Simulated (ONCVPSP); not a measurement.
**Scattering properties, ONCV potential for In (Z = 49)**

```
Element                 : In
Generator               : ONCVPSP 4.0.1
Type                    : optimised norm-conserving Vanderbilt (ONCV)
Functional              : PBE
Relativity              : fully relativistic
Frozen core             : [Ar] 3d10
Valence charge          : 21
Reference configuration : 4s2 4p6 4d10 5s2 5p1
Partial waves           : 4s+5s: rc 1.50 bohr, ncon 4, nbas 8, qcut 9 1/bohr, 2 projectors; 4p+5p: rc 1.45 bohr, ncon 3, nbas 8, qcut 8.2 1/bohr, 2 projectors; 4d: rc 1.30 bohr, ncon 4, nbas 9, qcut 11.7 1/bohr, 2 projectors, debl 3.8 Ha
Local potential         : polynomial inside 1.25 bohr (lpopt 5, dvloc0 0 Ha)
Core correction         : Teter function, fcfact 2.75, rcfact 1.15
```

Open shells are filled in proportion to 2j + 1.

The phase is arctan(r·R′/R) of the radial function R(r), unwrapped; energies in Ha, scanned from -6 to 5 Ha. A pole is an energy at which the radial function vanishes at the test radius. The pseudo phase is shifted by a multiple of π to meet the all-electron one at the reference energy, and phase errors are pseudo minus all-electron; the curves can meet again beyond the range given. Levels narrower than the energy grid can be missing from the lists of poles.

Task: For each channel, where are the poles, and over which energies does the pseudopotential scatter like the atom?

Result:

```json
{"channel": "s", "radius (bohr)": "1.52", "reference energy (Ha)": "-0.30", "poles, all-electron": "-4.07", "poles, pseudo": "-4.07", "unbroken range about the reference energy with phases within 0.05 rad": "the whole range", "phase error 1 Ha above the reference energy (rad)": "-0.000"}
{"channel": "p3/2", "radius (bohr)": "1.47", "reference energy (Ha)": "-0.09", "poles, all-electron": "-2.13", "poles, pseudo": "-2.13", "unbroken range about the reference energy with phases within 0.05 rad": "the whole range", "phase error 1 Ha above the reference energy (rad)": "-0.000"}
{"channel": "p1/2", "radius (bohr)": "1.47", "reference energy (Ha)": "-0.10", "poles, all-electron": "-2.47", "poles, pseudo": "-2.47", "unbroken range about the reference energy with phases within 0.05 rad": "the whole range", "phase error 1 Ha above the reference energy (rad)": "+0.000"}
{"channel": "d5/2", "radius (bohr)": "1.32", "reference energy (Ha)": "-0.67", "poles, all-electron": "1.27", "poles, pseudo": "1.26", "unbroken range about the reference energy with phases within 0.05 rad": "the whole range", "phase error 1 Ha above the reference energy (rad)": "-0.000"}
{"channel": "d3/2", "radius (bohr)": "1.32", "reference energy (Ha)": "-0.70", "poles, all-electron": "1.18", "poles, pseudo": "1.18", "unbroken range about the reference energy with phases within 0.05 rad": "the whole range", "phase error 1 Ha above the reference energy (rad)": "-0.000"}
```

Phases in the d5/2 channel:

| E (Ha) | all-electron | pseudo |
| --- | --- | --- |
| -5.96 | 1.248 | 1.247 |
| -5.40 | 1.218 | 1.217 |
| -4.84 | 1.179 | 1.179 |
| -4.28 | 1.126 | 1.126 |
| -3.72 | 1.049 | 1.048 |
| -3.16 | 0.927 | 0.926 |
| -2.60 | 0.708 | 0.706 |
| -2.04 | 0.270 | 0.267 |
| -1.48 | -0.432 | -0.435 |
| -0.92 | -0.976 | -0.977 |
| -0.36 | -1.254 | -1.255 |
| 0.20 | -1.407 | -1.407 |
| 0.76 | -1.505 | -1.505 |
| 1.32 | -1.577 | -1.577 |
| 1.88 | -1.637 | -1.637 |
| 2.44 | -1.692 | -1.692 |
| 3.00 | -1.749 | -1.749 |
| 3.56 | -1.814 | -1.814 |
| 4.12 | -1.896 | -1.897 |
| 4.68 | -2.013 | -2.015 |

The ONCVPSP run behind this took 8.4 s (wall time) on one thread (processor not recorded).
